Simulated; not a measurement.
Coupled-cluster diagnostics for InMe2(OiPr) (C5H13InO).

Geometry of the singlet (PBE-D4/def2-SVP):

Cartesian coordinates in Å:
```
In 0.7131 -0.5379 -1.4148
C 2.7378 -1.2127 -1.7808
H 3.3651 -0.8876 -0.9298
H 3.1299 -0.7857 -2.7238
H 2.7590 -2.3175 -1.8551
C -1.2192 -0.4169 -2.4075
H -1.1600 -0.7865 -3.4483
H -1.5547 0.6388 -2.4077
H -1.9547 -1.0208 -1.8410
O 0.6688 0.2539 0.4762
C -0.5205 0.6894 1.1043
C -0.1666 1.8169 2.0784
C -1.2102 -0.4803 1.8183
H -1.2506 1.1032 0.3573
H 0.5470 1.4440 2.8422
H -1.0652 2.2113 2.5965
H 0.3227 2.6513 1.5374
H -1.4936 -1.2707 1.0914
H -0.5169 -0.9324 2.5577
H -2.1312 -0.1599 2.3490
```

In the def2 sets In takes a core potential; there is no spin–orbit coupling. Correlated methods freeze 10 core orbitals; core or outer-core shells of In are correlated, in sets that lack core-valence functions.

Task: Estimate the CCSD(T) correlation energy, the shares of MP2 and (T), T1 and the reference's ⟨S²⟩ for: charge 0, singlet, own geometry in def2-SVP; and the rough time on 4 threads of Arm Neoverse V2 on a shared host.

Result: 
```
                          state     basis  correlation (eV)  MP2 share (%)  (T) share (%)     T1  ⟨S²⟩ (pure)  wall time
charge 0, singlet, own geometry  def2-SVP           -30.610           89.7            3.0  0.013  0.00 (0.00)       97 s
```
Customary marks for T1 are 0.02 (closed shells), 0.045 (open shells) and about 0.05 (3d metals). T1 stays under 0.02 throughout.
